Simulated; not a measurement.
One composition, many first guesses: C2H7Si, drawn as C[SiH]C. Multiplicity 2 throughout.

Atoms are numbered as in this geometry, which each start damages in one way:

```xyz
10

C     -1.5623     0.2119     0.1830
Si     0.0081    -0.8642     0.2632
C      1.5738     0.1743    -0.0173
H     -1.5291     0.8747    -0.6810
H     -2.4508    -0.4047     0.0908
H     -1.6789     0.8284     1.0701
H     -0.0570    -1.9942    -0.6679
H      1.6837     0.4338    -1.0703
H      2.4708    -0.3628     0.2813
H      1.5418     1.1027     0.5483
```
Charge 0, spin multiplicity 2.

A. positions of C1 and Si2 exchanged
B. all coordinates scaled by 1.25
C. positions of Si2 and C3 exchanged
D. all coordinates scaled by 0.88
E. bond C3-H10 stretched by 0.5 A

### Question
Say which proposals end with the intended bond graph after optimisation with PBE/def2-TZVP, unrestricted.

### Answer
B, D, E. The others end as: A → C[CH][SiH3]; C → C[CH][SiH3].

|  | first stationary point | ΔE (kcal/mol) |
|---|---|---|
| A | minimum | 20.1 |
| B | minimum | 0.0 |
| C | minimum | 20.1 |
| D | minimum | 0.0 |
| E | minimum | 0.0 |

ΔE is the electronic energy of the final structure above the lowest one found. Bonds are judged by distance (1.2 times the sum of covalent radii, 1.32 for bridging hydrogen, 1.5 where pieces are held stiffly; atoms across a flat four-ring of two O, N, S or halogen bridges, and doubly bridged s-block atoms, are not joined). These are local relaxations, not a global search.
